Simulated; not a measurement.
Results of a calculation; reference values are marked as such.
Am, configuration [Rn] 5f7 7s2 (the NIST ground configuration).

Code: a radial shooting solver on a logarithmic mesh with Libxc functionals. Model: Dirac Kohn-Sham, PBEsol, spin-unpolarised, spherical densities, finite nucleus; open shells fill j = l - 1/2 first; Fermi nuclear charge, rms radius 5.9048 fm.

Energy parts (eV):
total: -829643.81
kinetic: 1032560.35
electron-nucleus: -2156912.57
Hartree: 308336.10
exchange-correlation: -13627.68

Orbitals (lengths in bohr, moments of r in powers of bohr; <r^-3> diverges for s and p1/2; r(90%) holds 90 % of the orbital's charge):
| orbital | occ. | eigenvalue (eV) | <r^-3> | r(90%) | <r> | small-component weight |
|---|---|---|---|---|---|---|
| 1s1/2 | 2 | -125037.2 | - | 0.0242 | 0.01302 | 1.37e-01 |
| 2s1/2 | 2 | -23640.84 | - | 0.0854 | 0.05381 | 3.25e-02 |
| 2p1/2 | 2 | -22852.54 | - | 0.0737 | 0.04334 | 3.28e-02 |
| 2p3/2 | 4 | -18360.74 | 39720 | 0.0878 | 0.05398 | 2.73e-02 |
| 3s1/2 | 2 | -6027.633 | - | 0.207 | 0.1403 | 1.12e-02 |
| 3p1/2 | 2 | -5661.544 | - | 0.199 | 0.1314 | 1.12e-02 |
| 3p3/2 | 4 | -4617.968 | 9990 | 0.226 | 0.1505 | 9.60e-03 |
| 3d3/2 | 4 | -4032.974 | 1784 | 0.201 | 0.1295 | 9.50e-03 |
| 3d5/2 | 6 | -3824.992 | 1347 | 0.209 | 0.1351 | 9.10e-03 |
| 4s1/2 | 2 | -1562.379 | - | 0.435 | 0.3040 | 4.13e-03 |
| 4p1/2 | 2 | -1394.453 | - | 0.437 | 0.3015 | 4.03e-03 |
| 4p3/2 | 4 | -1117.878 | 2683 | 0.489 | 0.3389 | 3.41e-03 |
| 4d3/2 | 4 | -849.3503 | 452.9 | 0.495 | 0.3342 | 3.20e-03 |
| 4d5/2 | 6 | -799.0041 | 332.2 | 0.510 | 0.3452 | 3.05e-03 |
| 4f5/2 | 6 | -445.4269 | 83.71 | 0.512 | 0.3314 | 2.71e-03 |
| 4f7/2 | 8 | -431.9444 | 78.00 | 0.519 | 0.3367 | 2.65e-03 |
| 5s1/2 | 2 | -350.0079 | - | 0.885 | 0.6271 | 1.37e-03 |
| 5p1/2 | 2 | -282.9286 | - | 0.924 | 0.6494 | 1.27e-03 |
| 5p3/2 | 4 | -214.8129 | 657.4 | 1.04 | 0.7294 | 1.05e-03 |
| 5d3/2 | 4 | -116.1452 | 92.94 | 1.18 | 0.8096 | 8.49e-04 |
| 5d5/2 | 6 | -106.0139 | 67.03 | 1.22 | 0.8378 | 8.00e-04 |
| 6s1/2 | 2 | -50.2238 | - | 1.98 | 1.391 | 3.27e-04 |
| 6p1/2 | 2 | -30.8182 | - | 2.26 | 1.560 | 2.59e-04 |
| 6p3/2 | 4 | -20.2680 | 95.08 | 2.67 | 1.829 | 1.87e-04 |
| 7s1/2 | 2 | -3.8971 | - | 6.00 | 4.070 | 3.39e-05 |
| 5f5/2 | 6 | -2.8021 | 7.536 | 2.24 | 1.353 | 3.61e-04 |
| 5f7/2 | 1 | -1.6661 | 6.683 | 2.39 | 1.425 | 3.38e-04 |
| 6d3/2 | 0 | -1.4527 | 4.058 | 5.77 | 3.500 | 5.19e-05 |
| 7p1/2 | 0 | -1.3334 | - | 8.40 | 5.536 | 1.68e-05 |
| 6d5/2 | 0 | -1.0481 | 2.487 | 6.44 | 3.874 | 4.21e-05 |
| 7p3/2 | 0 | -0.7939 | 4.831 | 10.1 | 6.654 | 1.18e-05 |

The highest occupied level is 5f7/2 at -1.666 eV. The density falls to 0.001 e/bohr^3 at r = 5.20 bohr. Summed over all electrons, <r^2> = 95.97 bohr^2, which gives a Langevin (diamagnetic) susceptibility term of -76 x 10^-6 cm^3/mol. The electron density at the nucleus is 7.871e+06 e/bohr^3. For comparison, the ionisation energy in NIST's Atomic Spectra Database is 5.974 eV (measured). In exact Kohn-Sham theory the highest level is minus the ionisation energy, but local and semilocal functionals leave it too shallow, through self-interaction and a potential that decays too fast; potentials with the right tail come closer.

Beside tabulated values, note that spin-unpolarised runs miss the spin-polarisation part of the exchange energy of open shells.

Time and hardware: the run behind this took 0.32 s of wall time on one thread (processor not recorded).
